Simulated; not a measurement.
(1) Predict a relaxed structure of Au(PMe2H)Me (C₃H₁₀AuP), charge 0, singlet, at PBE0-D4/def2-SVP.

Results:

(1) 
```tsv
atom	x (Å)	y (Å)	z (Å)
Au1	-1.2080	0.7982	0.4429
C2	1.8860	0.2575	-1.1955
C3	0.7648	-2.1135	0.0198
C4	-2.5034	1.9704	1.5346
P5	0.2890	-0.5270	-0.7615
H6	-0.1467	-0.9749	-2.0375
H7	1.6913	1.1547	-1.8001
H8	2.5438	-0.4251	-1.7530
H9	2.3876	0.5754	-0.2699
H10	1.2151	-1.9042	1.0010
H11	-0.1395	-2.7167	0.1844
H12	1.4770	-2.6808	-0.5970
H13	-2.0429	2.2933	2.4832
H14	-3.4265	1.4182	1.7772
H15	-2.7876	2.8747	0.9713
```
The metal has 2 neighbours: C 2.06 Å, P 2.33 Å. This is one stationary point.

In the def2 sets Au takes a core potential; there is no spin–orbit coupling. The relaxation made no stability test and no search for a lower SCF solution. No other spin state of charge 0 was run. Another isomer (singlet) lies 0.32 eV lower at PBE0-D4/def2-TZVP; other spin states weren't run for this one.

Cost: the PBE0-D4/def2-SVP relaxation behind this (15 atoms in its input) took 20 s on 4 threads of Arm Neoverse V1. Launch command: `dft run in.yaml --threads 4 --pin off --events-out ev --progress --plain --max-ram 4787MiB`. The host was shared with other jobs. The program was a development build.
